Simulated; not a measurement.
CH$_{6}$ClGaGe (`[Cl][GaH][CH2][GeH3]`). The species carries charge 0 and has multiplicity 1.

```xyz
10

Cl   -1.261    2.824   -0.648
Ga    0.271    1.377   -1.114
C    -0.193   -0.465   -0.689
Ge    0.053   -0.898    1.209
H     1.583    1.978   -1.702
H    -1.246   -0.629   -0.929
H     0.417   -1.154   -1.278
H    -0.864   -0.016    2.071
H     1.515   -0.637    1.617
H    -0.274   -2.379    1.463
```

(1) What are the harmonic wavenumbers in cm⁻¹ at PBE0-D4/def2-TZVP (finite differences of forces, unscaled)? (An estimate is asked.)

(2) Is this a minimum?

(3) Give the ideal-gas thermochemistry at 298.15 K and 1 bar (rigid rotor, harmonic oscillator; point group C1, symmetry number 1).

(4) Rotational constants (cm⁻¹)?

## Answers

(1) The calculation gave: 24, 72, 100, 160, 401, 423, 473, 476, 593, 628, 677, 729, 845, 883, 889, 991, 1004, 1386, 2010, 2142, 2148, 2163, 3075, 3144.

(2) Yes, all 24 modes are real.

(3) Zero-point energy 152.1 kJ/mol; H(298) − E = 175.0 kJ/mol; entropy 388.1 J/(mol·K), of which translation 174.7, rotation 122.1, vibration 91.3; G(298) − E = 59.3 kJ/mol. Modes under 100 cm⁻¹ are hindered rotations or soft bends, so the harmonic entropy is rough.

(4) 0.1444, 0.02782, 0.02461.

Wall times of runs on this molecule (10 atoms): PBE0-D4/def2-TZVP relaxation, 66 s; PBE0-D4/def2-TZVP vibrational analysis, 3.1 min. They ran on 4 threads of Arm Neoverse V1. The hosts were shared with other jobs. The program was a development build.
